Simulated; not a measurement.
Problem. The mean radii <r> (bohr) of the occupied orbitals of an atom or ion are listed with their occupations. All-electron calculation, scalar-relativistic Kohn-Sham, TASK exchange with Perdew-Wang LDA correlation, spin-polarised, spherical densities, finite nucleus; meta-GGA in the generalised Kohn-Sham scheme; Fermi nuclear charge, rms radius of each element as measured or else 0.836 A^(1/3) + 0.57 fm. Program: a radial shooting solver on a logarithmic mesh with Libxc functionals.

| orbital | occ. | <r> |
|---|---|---|
| 1s up | 1 | 0.01505 |
| 1s down | 1 | 0.01505 |
| 2s up | 1 | 0.06329 |
| 2s down | 1 | 0.06329 |
| 2p up | 3 | 0.05803 |
| 2p down | 3 | 0.05803 |
| 3s up | 1 | 0.1633 |
| 3s down | 1 | 0.1633 |
| 3p up | 3 | 0.1661 |
| 3p down | 3 | 0.1661 |
| 3d up | 5 | 0.1507 |
| 3d down | 5 | 0.1507 |
| 4s up | 1 | 0.3571 |
| 4s down | 1 | 0.3571 |
| 4p up | 3 | 0.3819 |
| 4p down | 3 | 0.3819 |
| 4d up | 5 | 0.3990 |
| 4d down | 5 | 0.3990 |
| 4f up | 7 | 0.4072 |
| 4f down | 7 | 0.4072 |
| 5s up | 1 | 0.7713 |
| 5s down | 1 | 0.7714 |
| 5p up | 3 | 0.8728 |
| 5p down | 3 | 0.8727 |
| 5d up | 5 | 1.077 |
| 5d down | 5 | 1.074 |
| 6s up | 1 | 1.855 |
| 6s down | 1 | 1.853 |
| 6p up | 3 | 2.313 |
| 6p down | 2 | 2.316 |

Name the element and its charge. Open shells, if any, are filled with parallel spins first.

Solution. Z = 86, radon, charge +1: Rn+ in [Hg] 6p5. The 1s radius gives Z: for a bare nucleus <r> = (2 gamma + 1)/(2Z) with gamma = sqrt(1 - (Z/c)^2), 0.01487 bohr for Z = 86, and screening makes it slightly larger (0.01505 here). The occupations add up to 85, and the charge is Z minus that.

Time and hardware: the run behind this took 0.33 s of wall time on one thread (processor not recorded).
